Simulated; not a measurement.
Results of a calculation; reference values are marked as such.
Ts I, configuration [Rn] 5f14 6d10 7s2 7p4.75 6f0.25 (fractional occupations, a model configuration).

Code: a radial shooting solver on a logarithmic mesh with Libxc functionals. Model: scalar-relativistic Kohn-Sham, SCAN, spin-polarised, spherical densities, finite nucleus; open shells are filled with parallel spins first (spin-orbit coupling, left out, can overturn this in heavy ions); meta-GGA in the generalised Kohn-Sham scheme; Fermi nuclear charge, rms radius 6.13 fm (estimated from 0.836 A^(1/3) + 0.57 fm).

Energy parts (eV):
total: -1439390.72
kinetic: 1989586.43
electron-nucleus: -3911045.67
Hartree: 502306.99
exchange-correlation: -20238.47

Orbitals (lengths in bohr, moments of r in powers of bohr; <r^-3> diverges for s and p1/2):
1s up: occ. 1; eigenvalue (eV) -217481.4; <r^2> 0.0001192; <r^4> 4.633e-08; <r> 0.008965
1s down: occ. 1; eigenvalue (eV) -217481.4; <r^2> 0.0001192; <r^4> 4.633e-08; <r> 0.008965
2s up: occ. 1; eigenvalue (eV) -45370.03; <r^2> 0.001722; <r^4> 5.440e-06; <r> 0.03772
2s down: occ. 1; eigenvalue (eV) -45370.02; <r^2> 0.001722; <r^4> 5.440e-06; <r> 0.03772
2p up: occ. 3; eigenvalue (eV) -32883.39; <r^-3> 144600; <r^2> 0.001900; <r^4> 7.367e-06; <r> 0.03920
2p down: occ. 3; eigenvalue (eV) -32883.38; <r^-3> 144600; <r^2> 0.001900; <r^4> 7.367e-06; <r> 0.03920
3s up: occ. 1; eigenvalue (eV) -12325.75; <r^2> 0.01133; <r^4> 0.0001963; <r> 0.09917
3s down: occ. 1; eigenvalue (eV) -12325.73; <r^2> 0.01133; <r^4> 0.0001963; <r> 0.09917
3p up: occ. 3; eigenvalue (eV) -9010.680; <r^-3> 38880; <r^2> 0.01422; <r^4> 0.0003174; <r> 0.1105
3p down: occ. 3; eigenvalue (eV) -9010.664; <r^-3> 38880; <r^2> 0.01422; <r^4> 0.0003174; <r> 0.1105
3d up: occ. 5; eigenvalue (eV) -7183.048; <r^-3> 3162; <r^2> 0.01229; <r^4> 0.0002617; <r> 0.1026
3d down: occ. 5; eigenvalue (eV) -7183.033; <r^-3> 3162; <r^2> 0.01229; <r^4> 0.0002617; <r> 0.1026
4s up: occ. 1; eigenvalue (eV) -3624.255; <r^2> 0.05057; <r^4> 0.003642; <r> 0.2116
4s down: occ. 1; eigenvalue (eV) -3624.239; <r^2> 0.05057; <r^4> 0.003642; <r> 0.2116
4p up: occ. 3; eigenvalue (eV) -2553.438; <r^-3> 11520; <r^2> 0.06615; <r^4> 0.006311; <r> 0.2413
4p down: occ. 3; eigenvalue (eV) -2553.427; <r^-3> 11520; <r^2> 0.06615; <r^4> 0.006311; <r> 0.2413
4d up: occ. 5; eigenvalue (eV) -1856.822; <r^-3> 890.1; <r^2> 0.07168; <r^4> 0.007742; <r> 0.2498
4d down: occ. 5; eigenvalue (eV) -1856.808; <r^-3> 890.1; <r^2> 0.07168; <r^4> 0.007742; <r> 0.2498
4f up: occ. 7; eigenvalue (eV) -1236.247; <r^-3> 208.3; <r^2> 0.06414; <r^4> 0.006854; <r> 0.2362
4f down: occ. 7; eigenvalue (eV) -1236.229; <r^-3> 208.3; <r^2> 0.06414; <r^4> 0.006854; <r> 0.2362
5s down: occ. 1; eigenvalue (eV) -994.1496; <r^2> 0.1925; <r^4> 0.05110; <r> 0.4150
5s up: occ. 1; eigenvalue (eV) -994.1489; <r^2> 0.1924; <r^4> 0.05108; <r> 0.4149
5p down: occ. 3; eigenvalue (eV) -635.2122; <r^-3> 3387; <r^2> 0.2634; <r^4> 0.09685; <r> 0.4848
5p up: occ. 3; eigenvalue (eV) -635.1711; <r^-3> 3388; <r^2> 0.2634; <r^4> 0.09681; <r> 0.4847
5d down: occ. 5; eigenvalue (eV) -376.1014; <r^-3> 236.8; <r^2> 0.3333; <r^4> 0.1607; <r> 0.5429
5d up: occ. 5; eigenvalue (eV) -376.0659; <r^-3> 236.8; <r^2> 0.3332; <r^4> 0.1606; <r> 0.5429
6s down: occ. 1; eigenvalue (eV) -207.0788; <r^2> 0.7571; <r^4> 0.7927; <r> 0.8251
6s up: occ. 1; eigenvalue (eV) -206.9344; <r^2> 0.7557; <r^4> 0.7894; <r> 0.8244
5f up: occ. 7; eigenvalue (eV) -142.6741; <r^-3> 43.24; <r^2> 0.4500; <r^4> 0.3236; <r> 0.6246
5f down: occ. 7; eigenvalue (eV) -142.6584; <r^-3> 43.25; <r^2> 0.4501; <r^4> 0.3240; <r> 0.6246
6p down: occ. 3; eigenvalue (eV) -105.3273; <r^-3> 747.3; <r^2> 1.176; <r^4> 1.954; <r> 1.027
6p up: occ. 3; eigenvalue (eV) -105.0700; <r^-3> 748.8; <r^2> 1.175; <r^4> 1.955; <r> 1.027
6d down: occ. 5; eigenvalue (eV) -33.3207; <r^-3> 36.85; <r^2> 2.051; <r^4> 6.521; <r> 1.345
6d up: occ. 5; eigenvalue (eV) -33.2688; <r^-3> 36.54; <r^2> 2.075; <r^4> 6.765; <r> 1.351
7s up: occ. 1; eigenvalue (eV) -26.6716; <r^2> 4.058; <r^4> 24.46; <r> 1.902
7s down: occ. 1; eigenvalue (eV) -26.0201; <r^2> 3.925; <r^4> 22.68; <r> 1.872
7p up: occ. 3; eigenvalue (eV) -8.5034; <r^-3> 80.70; <r^2> 8.658; <r^4> 117.1; <r> 2.766
7p down: occ. 1.75; eigenvalue (eV) -7.4827; <r^-3> 78.71; <r^2> 9.033; <r^4> 130.5; <r> 2.818
6f up: occ. 0.25; eigenvalue (eV) -0.1743; <r^-3> 0.00002250; <r^2> 1758; <r^4> 3765000; <r> 40.80

The highest occupied level is 6f up at -0.174 eV. The spin density at the nucleus is -172.2 e/bohr^3 (1s -3.0, 2s 1.2, 3s 2.6, 4s 3.9, 5s 12.9, 6s 32.5, 7s -222.3). The electron density at the nucleus is 6.515e+07 e/bohr^3 (large components only). The density falls to 0.001 e/bohr^3 at r = 4.74 bohr. Summed over all electrons, <r^2> = 532.5 bohr^2, which gives a Langevin (diamagnetic) susceptibility term of -422 x 10^-6 cm^3/mol. Spin moment in Bohr magnetons: 1.5.

Empty levels of this run are not shown, since the potential may be unsettled where no density lies.

The run behind this took 0.77 s on one thread (processor not recorded).
